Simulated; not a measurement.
Reactions of AlClH₆SiSn, SMILES `[SiH3][Al]([Cl])[SnH3]`.

Isolated molecules relaxed with PBE0-D4/def2-TZVP; ΔE leaves out vibrations. CBS: MP2 limit from def2 TZ/QZ plus the TZ coupled-cluster correction, frozen cores. This one scheme is used for every species. def2 core potentials past Kr. For Se, Sn outer-core shells are correlated without core-valence functions, which leaves a few kJ/mol of doubt a bond. Scalar relativity is left out up to krypton. One conformer a species, not always the lowest.

```csv
reaction,CCSD/CBS(def2) (kJ/mol),MP2/CBS(def2) (kJ/mol),CCSD(T)/CBS(def2) (kJ/mol)
`[SiH3][Al]([Cl])[SnH3]` + H₂Se → `[SeH][SnH3]` + `[SiH3][AlH][Cl]`,-30,-33,-29
`[SiH3][Al]([Cl])[SnH3]` + HCl → `[Cl][SnH3]` + `[SiH3][AlH][Cl]`,-42,-42,-40
`[SiH3][Al]([Cl])[SnH3]` + `OCO` → `OC[O][SnH3]` + `[SiH3][AlH][Cl]`,42,42,42
`[SiH3][Al]([Cl])[SnH3]` + `CSS` → `CS[S][SnH3]` + `[SiH3][AlH][Cl]`,-13,-20,-14
`[SiH3][Al]([Cl])[SnH3]` + CH₃NH₂ → `C[NH][SnH3]` + `[SiH3][AlH][Cl]`,62,59,62
`[SiH3][Al]([Cl])[SnH3]` + CH₃SH → `C[S][SnH3]` + `[SiH3][AlH][Cl]`,-6,-11,-7
`[SiH3][Al]([Cl])[SnH3]` + `CC` → `C[CH2][Al]([SiH3])[Cl]` + `[SnH4]`,61,61,61
```

Largest T1 diagnostic: 0.013, for `OC[O][SnH3]`.

Wall times of runs on species here (2 to 13 atoms): PBE0-D4/def2-TZVP relaxation (17 runs), 0.65 to 63 s each; PBE0-D4/def2-TZVP vibrational analysis (14 runs), 1.5 s to 2.9 min each. They ran on 2 to 4 threads of various AMD EPYC, Arm Neoverse and Intel Xeon processors (where recorded). Some hosts were shared, so the times are rough. The program was a development build.
